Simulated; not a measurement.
C$_{2}$H$_{7}$Al$_{2}$NO. The species carries charge 0 and has multiplicity 1. The bonds changed during the relaxation, so this is another structure than the one it started from. All single points use the PBE0-D4/def2-TZVP geometry. It is one conformer, not always the lowest.

```xyz
13

Al    0.946    0.631   -2.330
N    -0.447    0.142   -1.207
C    -0.428   -0.099    0.077
Al   -1.360   -0.627    1.869
C     0.810   -0.012    0.918
O     0.383   -0.341    2.197
H     2.373    0.798   -1.702
H     0.495    0.822   -3.825
H    -1.371    0.035   -1.617
H    -2.384    0.498    2.367
H    -1.855   -2.150    1.860
H     1.248    1.003    0.858
H     1.589   -0.700    0.533
```

Task: What is the dipole moment at r2SCAN/def2-TZVPP? (Estimate.)

Result: Computed: 7.75 D, with components (1.98, 1.78, -7.27) D in this frame, pointing from negative to positive charge.

Task: And with PBE, B3LYP, ωB97M-V? (Best estimate.)

Result: The calculation gave: PBE 7.61 D, B3LYP 7.92 D, ωB97M-V 8.10 D.

Task: Give the Mulliken charges with r2SCAN, B3LYP, ωB97M-V in def2-TZVPP. (An estimate is asked.)

Result: The calculation gave: 
```
atom  r2SCAN  B3LYP  ωB97M-V
 Al1    0.52   0.47     0.43
  N2   -0.27  -0.19    -0.20
  C3   -0.03  -0.04    -0.01
 Al4    0.45   0.41     0.35
  C5    0.19   0.09    -0.01
  O6   -0.49  -0.47    -0.46
  H7   -0.12  -0.10    -0.07
  H8   -0.12  -0.11    -0.07
  H9    0.20   0.18     0.16
 H10   -0.21  -0.20    -0.17
 H11   -0.21  -0.20    -0.17
 H12    0.04   0.07     0.11
 H13    0.04   0.07     0.11
```

B3LYP here is the variant with VWN-RPA as its local correlation; programs differ in this.

Wall-clock times of runs on this molecule (13 atoms): PBE0-D4/def2-TZVPP single point, 2.8 s; B97M-V/def2-TZVPP single point, 6.5 s; wB97M-V/def2-TZVPP single point, 8.5 s; PBE0-D4/def2-TZVP relaxation, 77 s; PBE0-D4/def2-TZVP vibrational analysis, 2.7 min. They ran on 4 threads of Intel Xeon 6975P-C. The hosts were shared with other jobs. The program was a development build.
